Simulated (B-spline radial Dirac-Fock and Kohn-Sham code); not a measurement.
**X-ray scattering factor of Yb⁵⁵⁺**

System: the Yb⁵⁵⁺ ion, configuration 1s2 2s2 2p6 3s2 3p3.

Level of theory: relativistic Hartree-Fock (Dirac-Fock) wave functions, averaged over the configuration; an atomic code on a B-spline grid. f₀ is the Fourier transform of the spherical electron density, S the Waller-Hartree incoherent function, and s = sin θ/λ. The electron scattering factor follows from the Mott-Bethe formula f_e = 0.023934 Å⁻¹·(Z − f₀)/s².

```
s (Å⁻¹)      f₀       S  f_e (Å)
      0  15.000   0.000        –
   0.07  14.990   0.013  268.696
   0.09  14.983   0.021  162.564
   0.11  14.975   0.031  108.840
   0.13  14.966   0.043   77.941
   0.17  14.941   0.074   45.598
    0.2  14.919   0.102   32.958
   0.25  14.873   0.158   21.110
   0.31  14.806   0.241   13.746
   0.38  14.710   0.359    9.164
   0.47  14.561   0.541    6.007
   0.57  14.362   0.780    4.099
    0.7  14.057   1.140    2.733
   0.87  13.588   1.676    1.784
   1.07  12.959   2.366    1.192
   1.31  12.131   3.222    0.807
   1.61  11.058   4.254    0.544
   1.98   9.785   5.381    0.368
   2.44   8.415   6.523    0.248
      3   7.136   7.615    0.167
   3.68   6.040   8.688    0.113
   4.53   5.031   9.817    0.076
   5.57   3.989  10.951    0.051
```

f₀ starts at the number of electrons, 15, and has fallen to half at s ≈ 2.84 Å⁻¹. The sum of ⟨r²⟩ over the electrons is 0.2772 bohr². For an ion f_e diverges as s goes to zero, because of the net charge.

Values without a named source are computed, but for edge energies of neutral atoms, which are taken from tables.
